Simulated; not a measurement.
Species: No76+. Configuration: [Ar] 3d8.

All-electron calculation, scalar-relativistic Kohn-Sham, r2SCAN, spin-polarised, spherical densities, finite nucleus; open shells are filled with parallel spins first (spin-orbit coupling, left out, can overturn this in heavy ions); meta-GGA in the generalised Kohn-Sham scheme; Fermi nuclear charge, rms radius 5.9 fm (estimated from 0.836 A^(1/3) + 0.57 fm). Program: a radial shooting solver on a logarithmic mesh with Libxc functionals.

Energy parts (Ry):
part                        energy
total                  -60845.2558
kinetic                 77650.5038
electron-nucleus      -145266.7814
Hartree                  7466.0500
exchange-correlation     -695.0282

Orbitals (lengths in bohr, moments of r in powers of bohr; r(90%) holds 90 % of the orbital's charge):
1s up: occ. 1; eigenvalue (Ry) -11458.30; r(90%) 0.0218; <r^2> 0.0001926
1s down: occ. 1; eigenvalue (Ry) -11458.30; r(90%) 0.0218; <r^2> 0.0001926
2s up: occ. 1; eigenvalue (Ry) -2569.594; r(90%) 0.0762; <r^2> 0.002818
2s down: occ. 1; eigenvalue (Ry) -2568.423; r(90%) 0.0762; <r^2> 0.002816
2p up: occ. 3; eigenvalue (Ry) -2130.579; r(90%) 0.0766; <r^2> 0.002680
2p down: occ. 3; eigenvalue (Ry) -2129.525; r(90%) 0.0765; <r^2> 0.002677
3s up: occ. 1; eigenvalue (Ry) -950.1172; r(90%) 0.180; <r^2> 0.01729
3s down: occ. 1; eigenvalue (Ry) -948.6610; r(90%) 0.180; <r^2> 0.01731
3p up: occ. 3; eigenvalue (Ry) -827.8175; r(90%) 0.191; <r^2> 0.01901
3p down: occ. 3; eigenvalue (Ry) -826.4356; r(90%) 0.191; <r^2> 0.01904
3d up: occ. 5; eigenvalue (Ry) -745.0527; r(90%) 0.178; <r^2> 0.01563
3d down: occ. 3; eigenvalue (Ry) -743.2624; r(90%) 0.178; <r^2> 0.01566

The highest occupied level is 3d down at -10112.6 eV. The electron density at the nucleus is 1.621e+07 e/bohr^3 (large components only).

Time and hardware: the run behind this took 0.14 s of wall time on one thread (processor not recorded).
